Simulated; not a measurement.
cyclo-(H2SiNMe)2 (C₂H₁₀N₂Si₂). Charge 0, multiplicity 1. Geometry r2SCAN-D4/def2-SVP, basis def2-TZVP.

| run | HOMO (eV) | LUMO (eV) |
| --- | --- | --- |
| A | -5.45 | -0.98 |
| B | -7.87 | 0.50 |
| C | -5.20 | -1.33 |
| D | -5.05 | -1.17 |
| E | -6.52 | -0.47 |

The runs used BLYP, CAM-B3LYP, PBE, PBE0, r2SCAN. Estimate which is which.

A r2SCAN (0 % exact exchange); B CAM-B3LYP (range-separated); C PBE (0 % exact exchange); D BLYP (0 % exact exchange); E PBE0 (25 % exact exchange). Exact exchange lowers occupied and raises empty levels; among semilocal functionals meta-GGAs tend to open the gap a little, and such runs are hard to tell apart. The gap grows from 3.87 eV (PBE) to 8.37 eV (CAM-B3LYP).

Cost: 5 timed runs behind this (inputs of 16 atoms) took 3.7 to 7.5 s of wall time each (median 6 s), on 2 threads of AMD EPYC 7R13. The hosts were shared with other jobs. The program was a development build.
